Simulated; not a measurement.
Total energies of Me2Al(BH4) (C₂H₁₀AlB) from the program at PBE-D4/def2-TZVPD, gas phase (1 Eh = 27.2114 eV = 2625.5 kJ/mol). The reference geometry is relaxed at r2SCAN-D4/def2-SVP.

| state | geometry | energy (Eh) |
| --- | --- | --- |
| charge 0 singlet | reference | -349.26619 |
| charge -1 doublet | reference | -349.25516 |
| free Al atom (doublet) | – | -242.22767 |
| free C atom (triplet) | – | -37.79605 |
| free H atom (doublet) | – | -0.49962 |
| free B atom (doublet) | – | -24.61015 |

Task: Work out the vertical electron affinity, to the doublet.

Result: E(charge 0 singlet) − E(charge -1 doublet) = -349.26619 − (-349.25516) = -0.01103 Eh = -0.30 eV; negative, so the extra electron isn't bound.

Task: What is the binding energy per atom against free atoms?

Result: Atoms: 1 × (-242.22767) + 2 × (-37.79605) + 10 × (-0.49962) + 1 × (-24.61015) = -347.42612 Eh. Binding: -347.42612 − (-349.26619) = 1.84007 Eh = 50.07 eV, or 3.58 eV for each of 14 atoms (no zero-point energy, no counterpoise term).

At PBE-D4/def2-TZVPD the highest occupied level of the charge -1 doublet lies above zero (up to 1.68 eV). By energy differences it is unbound by 0.30 eV (vertical, to the charge 0 singlet, at PBE-D4/def2-TZVPD) and held by the finite basis.

Timing: of two timed runs behind this (PBE-D4/def2-TZVPD single point; inputs of 14 atoms), the shorter needed 2.3 s of wall time and the longer 11 s, on 4 threads of Arm Neoverse V2. Launch command: `dft run in.yaml --threads 4 --pin off --events-out ev --progress --plain --max-ram 3916MiB`. The hosts were shared with other jobs. The program was a development build.
